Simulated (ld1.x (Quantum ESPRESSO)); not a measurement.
# Logarithmic derivatives: In (Z = 49), RRKJ

```json
{
 "Element": "In (Z = 49)",
 "Generator": "ld1.x (Quantum ESPRESSO) 7.5",
 "Type": "norm-conserving RRKJ (Kleinman–Bylander form)",
 "Functional": "LDA (PZ)",
 "Relativity": "scalar-relativistic",
 "Frozen core": "[Kr]",
 "Valence charge": "13",
 "Reference configuration": "4d10 5s2 5p0.5 (charge +0.5)",
 "Partial waves": "5s (bound): rc 2.00 bohr; 5p (bound): rc 2.70 bohr; 4d (bound): rc 1.10 bohr",
 "Local potential": "the d channel",
 "Core correction": "Bessel-smoothed model core inside 0.80 bohr",
 "rho0": "0.001"
}
```

The phase is arctan(r·u′/u) with u = r·R(r), unwrapped; energies in Ry, scanned from -4 to 5 Ry. A pole is an energy at which the radial function vanishes at the test radius. The pseudo phase is shifted by a multiple of π to meet the all-electron one at the reference energy, and phase errors are pseudo minus all-electron; the curves can meet again beyond the range given. Levels narrower than the energy grid can be missing from the lists of poles.

| channel | radius (bohr) | reference energy (Ry) | poles, all-electron | poles, pseudo | unbroken range about the reference energy with phases within 0.05 rad | phase error 1 Ry above the reference energy (rad) |
| --- | --- | --- | --- | --- | --- | --- |
| s | 2.94 | -0.86 | 0.06 | 0.05, 4.34 | below 1.5 | -0.004 |
| p | 2.94 | -0.41 | 1.10 | 1.08 | below 2.8 | -0.003 |
| d | 2.94 | -1.64 | -1.58, 3.02 | -1.58, 3.02 | the whole range | -0.000 |

Note: ghost states, extra bound levels that the all-electron valence spectrum of the same l lacks: s at -205.6 eV, p at -76.7 eV. A true bound ghost makes a file unfit for plane-wave use.

Phases in the d channel:

| E (Ry) | all-electron | pseudo |
| --- | --- | --- |
| -4.00 | 1.394 | 1.394 |
| -3.76 | 1.388 | 1.388 |
| -3.52 | 1.381 | 1.381 |
| -3.28 | 1.373 | 1.373 |
| -3.04 | 1.364 | 1.364 |
| -2.80 | 1.352 | 1.352 |
| -2.56 | 1.338 | 1.338 |
| -2.32 | 1.319 | 1.319 |
| -2.08 | 1.286 | 1.286 |
| -1.84 | 1.189 | 1.189 |
| -1.60 | -1.520 | -1.520 |
| -1.36 | -1.768 | -1.768 |
| -1.12 | -1.822 | -1.822 |
| -0.88 | -1.863 | -1.863 |
| -0.64 | -1.905 | -1.905 |
| -0.40 | -1.958 | -1.958 |
| -0.16 | -2.029 | -2.029 |
| 0.08 | -2.135 | -2.135 |
| 0.32 | -2.311 | -2.311 |
| 0.56 | -2.632 | -2.634 |
| 0.80 | -3.192 | -3.195 |
| 1.04 | -3.790 | -3.793 |
| 1.28 | -4.156 | -4.157 |
| 1.52 | -4.353 | -4.354 |
| 1.76 | -4.470 | -4.471 |
| 2.00 | -4.546 | -4.547 |
| 2.24 | -4.601 | -4.602 |
| 2.48 | -4.643 | -4.643 |
| 2.72 | -4.676 | -4.677 |
| 2.96 | -4.705 | -4.706 |
| 3.20 | -4.731 | -4.732 |
| 3.44 | -4.755 | -4.756 |
| 3.68 | -4.778 | -4.779 |
| 3.92 | -4.802 | -4.803 |
| 4.16 | -4.828 | -4.829 |
| 4.40 | -4.857 | -4.859 |
| 4.64 | -4.891 | -4.894 |
| 4.88 | -4.935 | -4.938 |

The calculation behind this needed 2.2 s on one thread (processor not recorded).
